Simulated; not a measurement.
Reaction (isomerisation): `C[SiH2][Zn][F]` → `F[CH]([SiH3])[ZnH]`

Isolated molecules relaxed with PBE0-D4/def2-TZVP; ΔE leaves out vibrations. CCSD(T)/CBS adds triple-zeta CCSD(T) − MP2 to the extrapolated MP2 energy (def2 sets, frozen cores). Functionals use def2-TZVPP. HSE06 is defined as in plane-wave codes. Scalar relativity is left out up to krypton. Each species was taken in one conformer, which may not be the lowest.

`C[SiH2][Zn][F]`:

Cartesian coordinates in Å:
```
C 1.383 0.090 -0.190
Si -0.362 0.598 0.291
Zn -1.948 -1.080 -0.102
F -3.138 -2.348 -0.402
H 1.442 -0.150 -1.253
H 2.081 0.905 0.015
H 1.707 -0.787 0.375
H -0.762 1.815 -0.471
H -0.404 0.958 1.737
```

`F[CH]([SiH3])[ZnH]`:

```xyz
9

F    -0.275    1.867    0.511
C    -0.512    0.601   -0.077
Si    1.109   -0.168   -0.631
Zn   -1.506   -0.501    1.227
H    -1.143    0.770   -0.960
H     1.983   -0.453    0.539
H     0.756   -1.461   -1.285
H     1.865    0.681   -1.592
H    -2.276   -1.335    2.268
```

| level | ΔE (eV) | difference from CCSD(T)/CBS |
| --- | --- | --- |
| r2SCAN0-D4 | 2.65 | -0.04 |
| ωB97M-V | 2.54 | -0.15 |
| B2PLYP | 2.62 | -0.07 |
| PBE | 2.59 | -0.10 |
| BLYP | 2.56 | -0.13 |
| r2SCAN0 | 2.65 | -0.04 |
| HSE06 | 2.62 | -0.07 |
| LC-ωPBE | 2.61 | -0.08 |
| RPA@PBE/def2-TZVPP | 2.38 | -0.31 |
| HF/def2-SVP | 2.57 | -0.12 |
| CCSD/def2-SVP | 2.55 | -0.14 |
| SCS-MP2/def2-TZVPP | 2.58 | -0.11 |
| CCSD/def2-TZVPP | 2.57 | -0.12 |
| HF/def2-QZVPP | 2.66 | -0.03 |
| MP2/CBS(def2) | 2.79 | 0.10 |
| CCSD/CBS(def2) | 2.71 | 0.02 |
| CCSD(T)/CBS | 2.69 | 0 |

Largest T1 diagnostic among the species: 0.015.

At CCSD(T), def2-SVP lies −0.18 eV from the extrapolated value and def2-TZVPP −0.14 eV. From BLYP to BHLYP (50 % exact exchange), in def2-TZVPP and without D4, ΔE moves by +0.05 eV. The D4 term adds −0.04 eV with B3LYP and −0.02 eV with PBE0; it sums over pairs of atoms, weighted by their polarisabilities, and B3LYP, whose exchange is more repulsive, gets the larger term.

CCSD(T)/CBS has its own doubt, a few kJ/mol, so smaller differences from it don't rank the levels.

B3LYP here is the variant with VWN-RPA as its local correlation; programs differ in this.

Wall-clock times of runs on species here (9 atoms): PBE0-D4/def2-TZVPP single point (2 runs), 1.1 to 2.4 s each; LC-wPBE/def2-TZVPP single point (2 runs), 0.9 to 4.5 s each; r2SCAN0-D4/def2-TZVPP single point (2 runs), 1.5 to 7 s each; B97M-V/def2-TZVPP single point (2 runs), 2.6 to 12 s each; PBE0-D4/def2-TZVP relaxation (2 runs), 5 to 18 s each; PBE0-D4/def2-TZVP vibrational analysis (2 runs), 39 s to 2.2 min each. They ran on 4 threads of AMD EPYC 9R45 or Arm Neoverse V2 (where recorded). Some hosts were shared with other jobs. The program was a development build.
